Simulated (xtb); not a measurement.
xtb input (GFN2-xTB):

```bash
xtb mol.xyz --gfn 2 --ohess tight --chrg 0 --uhf 1
```
mol.xyz:
```
2

Te    -0.57152795     0.56758456    -0.00759347
H      0.59247336    -0.60659314     0.00547855
```

End of the output:

```
           -------------------------------------------------
          | TOTAL ENERGY               -3.548273066031 Eh   |
          | TOTAL ENTHALPY             -3.540515822546 Eh   |
          | TOTAL FREE ENERGY          -3.563992987433 Eh   |
Note: The following floating-point exceptions are signalling: IEEE_DENORMAL
normal termination of xtb
          | GRADIENT NORM               0.000000296629 Eh/α |
          | HOMO-LUMO GAP               5.371537929685 eV   |
           -------------------------------------------------

------------------------------------------------------------------------
------------------------------------------------------------------------
 total:
 SCF:
 ANC optimizer:
 analytical hessian:
```
